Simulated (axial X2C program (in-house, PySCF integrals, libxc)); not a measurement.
## What spin–orbit coupling does to LiFr

Computed with an axial X2C code built on PySCF integrals. Spin-free means the one-electron spin-free X2C Hamiltonian; two-component (2c) means X2C with spin–orbit coupling and atomic mean-field two-electron Coulomb and Gaunt terms, so the difference of the two also holds small scalar two-electron terms. Basis: Fr dyall-cv3z [16s18p12d6f1g], Li dyall-cv3z [7s8p2d] (cores contracted in-house); Gaussian nuclei, density fitting, unrestricted open shells. Masses: Fr 223.020 u, Li 7.016 u.

Spin-free state: M_S = 0, Λ = 0 (closed shell); fragments Fr + Li.

```
  level  Re (Å)  ωe (cm⁻¹)  De (eV)  μ (D)
   PBE0   3.729      179.4    0.590  -4.16
     HF   3.924      167.9   -0.057  -6.12
    MP2   3.698      185.9    0.434    n/a
   CCSD   3.732      182.6    0.626    n/a
CCSD(T)   3.711      182.1    0.655    n/a
    PBE   3.720      174.2    0.647  -3.39
```

Correlated methods: 10 electrons correlated (number of frozen shells: Fr 5 s, 4 p, 3 d, 1 f; Li 1 s), 270 virtual spin orbitals or spinors in MP2, 88 natural virtuals in coupled cluster.

Dipoles are positive if Li is the positive end.

Two-component determinant lowest at the distance of the search:

Ω = 0 (closed shell); fragments Fr + Li.

| level | Re (Å) | ωe (cm⁻¹) | De (eV) | μ (D) |
| --- | --- | --- | --- | --- |
| PBE0 | 3.717 | 180.6 | 0.594 | -4.03 |
| HF | 3.910 | 169.0 | -0.054 | -5.94 |
| MP2 | 3.688 | 187.0 | 0.439 | n/a |
| CCSD | 3.721 | 183.7 | 0.630 | n/a |
| CCSD(T) | 3.701 | 183.3 | 0.661 | n/a |
| PBE | 3.708 | 175.3 | 0.651 | -3.28 |

**Question.** From the two tables, how do the constants change at the CCSD(T) level (2c against spin-free)?

**Answer.** At the CCSD(T) level Re decreases by 0.010 Å and ωe goes up by 1.2 cm⁻¹; De changes by 0.006 eV.

The state is one determinant whose occupation by symmetry is held fixed; it was picked as the lowest of a PBE0 search that is not exhaustive. The closed shell is kept restricted, so the energy runs too high when the bond is stretched far. Dissociation energies refer to the lowest single-determinant-based atoms at the same level and basis. CCSD and (T) use frozen natural virtuals with an MP2 correction for the truncation; (T) itself is uncorrected, so its De runs slightly low.

Timing: 10 timed runs behind this (inputs of 2 atoms) took 2.1 to 20 s of wall time each (median 3.9 s), on one thread of Arm Neoverse V2. The hosts were shared, so the times are rough.
